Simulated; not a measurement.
Isoelectronic series with 14 electrons, all held in the configuration [Ne] 3s2 3p2, which need not be the ground one along the series. Calculated with a radial shooting solver on a logarithmic mesh with Libxc functionals: Dirac Kohn-Sham, LDA (Slater exchange, Perdew-Wang correlation), spin-unpolarised, spherical densities, finite nucleus; open shells are shared between the two j in proportion to 2j + 1; Fermi nuclear charge, rms radius of each element as measured or else 0.836 A^(1/3) + 0.57 fm. Total energies (hartree) and orbital eigenvalues (Ry):

ion     E (hartree)      3p3/2      3p1/2
Si       -288.82177   -0.30515   -0.30755
K5+      -592.22885   -6.54540   -6.57490
Cr10+   -1009.43034  -18.62666  -18.74272
Cu15+   -1541.79600  -36.35630  -36.67037
Se20+   -2191.33472  -59.71691  -60.41066
Ru30+   -3852.74025  -123.4134  -125.7965
In35+   -4871.53750  -163.8245  -167.7709
Xe40+   -6021.52905  -210.0108  -216.2181
Pr45+    -7308.1338  -262.0333  -271.4081
Gd50+    -8737.7456  -319.9619  -333.6657
Tm55+   -10318.1321  -383.8749  -403.3805
W60+    -12058.4117  -453.8602  -481.0216
Au65+   -13969.7553  -530.0140  -567.1569
Po70+   -16065.4820  -612.4427  -662.4798
Ac75+   -18362.1354  -701.2617  -767.8461
Pu80+   -20879.4360  -796.5969  -884.3251
Es85+   -23645.1152  -898.5804  -1013.289
Rf90+   -26689.4230  -1007.359  -1156.503
Mt95+   -30055.9778  -1123.086  -1316.333
Fl100+  -33799.4996  -1245.922  -1495.997

Run times: 20 timed runs behind this took 0.05 to 0.07 s of wall time each (median 0.05 s), on one thread (processor not recorded).
